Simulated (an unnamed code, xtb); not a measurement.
One start relaxed at several levels (xtb for GFN2-xTB, else the unnamed code in def2-TZVP; correlated levels with the program's default frozen cores; the unnamed code runs restricted): [SeH3]+, start shape: pyramidal, angles summing to 284°.

```xyz
4

Se     0.1836     0.3892     0.4097
H     -0.1281     0.8030    -0.9928
H     -1.0704    -0.4069     0.5790
H      1.0149    -0.7853     0.0039
```
Charge +1, spin multiplicity 1.

Bonds are judged by distance (1.2 times the sum of covalent radii, 1.32 for bridging hydrogen, 1.5 where pieces are held stiffly; atoms across a flat four-ring of two O, N, S or halogen bridges, and doubly bridged s-block atoms, are not joined).

```tsv
level	first stationary point	lowering from it (kcal/mol)	final structure	point group	Se–H bonds (Å)	lowest mode (cm⁻¹)	rough cost (core-s, shared machine)
GFN2-xTB	minimum	0.0	same bonds, pyramidal, angles summing to 280°	C3v	1.457	897	-
HF	minimum	0.0	same bonds, pyramidal, angles summing to 285°	C3v	1.463	1031	10
CAM-B3LYP	minimum	0.0	same bonds, pyramidal, angles summing to 279°	C3v	1.476	964	20
MP2	minimum	0.0	same bonds, pyramidal, angles summing to 279°	C3v	1.470	967	20
CCSD(T)	minimum	0.0	same bonds, pyramidal, angles summing to 279°	C3v	1.478	967	100
```
